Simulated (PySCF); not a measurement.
Isomers of C5H14SSi. Level of theory: PySCF 2.14.0, PBE0-D3(BJ)/def2-SVP geometry optimisation, gas phase. One conformer each; no zero-point energy, no entropy. No frequencies were run at this level. Point groups hold within 0.08 Å.

Question: Rank from lowest to highest electronic energy at this level (kJ/mol).
A. `[CH3:1][CH2:2][C@@H:3]([CH3:4])[CH2:5][S:6][SiH3:7]` with C1–C2–C3–C4 -63°, C2–C3–C5–S6 173°, C3–C5–S6–Si7 -67°
B. `[CH3:1][CH:2]([CH3:3])[CH2:4][CH2:5][S:6][SiH3:7]` with C1–C2–C4–C5 64°, C2–C4–C5–S6 -178°, C4–C5–S6–Si7 -68°
C. `[CH3:1][CH2:2][C@H:3]([CH3:4])[S:5][SiH2:6][CH3:7]` with C1–C2–C3–C4 -172°, C2–C3–S5–Si6 -144°, C3–S5–Si6–C7 -179°
D. `[CH3:1][CH2:2][CH2:3][CH2:4][CH2:5][S:6][SiH3:7]` with C1–C2–C3–C4 177°, C2–C3–C4–C5 66°, C3–C4–C5–S6 -178°, C4–C5–S6–Si7 -70°

Answer: C (0.0), A (46.4), B (46.7), D (50.8).

As drawn, the lowest has an Si–C bond, which the highest lacks. Neighbours about 10 kJ/mol apart or less (CC[C@@H](C)CS[SiH3] and CC(C)CCS[SiH3]; CC(C)CCS[SiH3] and CCCCCS[SiH3]) can change places with a better method, another conformer or zero-point energy.

| SMILES | E (Eh) | E rel (kJ/mol) | dipole (D) | point group | A, B, C (MHz) |
| --- | --- | --- | --- | --- | --- |
| CC[C@H](C)S[SiH2]C | -885.83614 | 0.0 | 0.87 | C1 | 2884, 916.5, 795.8 |
| CC[C@@H](C)CS[SiH3] | -885.81846 | 46.4 | 1.70 | C1 | 3181, 816.9, 794.0 |
| CC(C)CCS[SiH3] | -885.81834 | 46.7 | 1.78 | C1 | 3320, 734.0, 634.7 |
| CCCCCS[SiH3] | -885.81680 | 50.8 | 1.74 | C1 | 4830, 577.2, 538.3 |

Q: How do the relative energies change in single points at PBE0/pcSseg-1 (no added dispersion term) on the same geometries?

A: 
```csv
SMILES,PBE0-D3(BJ)/def2-SVP (kJ/mol),PBE0/pcSseg-1 (kJ/mol),shift
CC[C@H](C)S[SiH2]C,0.0,0.0,0.0
CC[C@@H](C)CS[SiH3],46.4,49.0,+2.6
CC(C)CCS[SiH3],46.7,46.3,-0.4
CCCCCS[SiH3],50.8,49.7,-1.1
```

Each column counts from its own lowest isomer. The lowest isomer stays, but the order above it changes; the largest shift is 2.6 kJ/mol.

Wall time of the runs with 21 atoms in the input: PBE0/pcSseg-1 NMR shielding (4 runs), 68 to 90 s each; PBE0-D3(BJ)/def2-SVP geometry optimisation (4 runs), 99 s to 6 min each. They ran on one thread of Arm Neoverse N1 or Intel Xeon at 2.5 GHz. The times give a sense of scale, and aren't a controlled comparison. The hosts were shared with other jobs, which can slow a run.
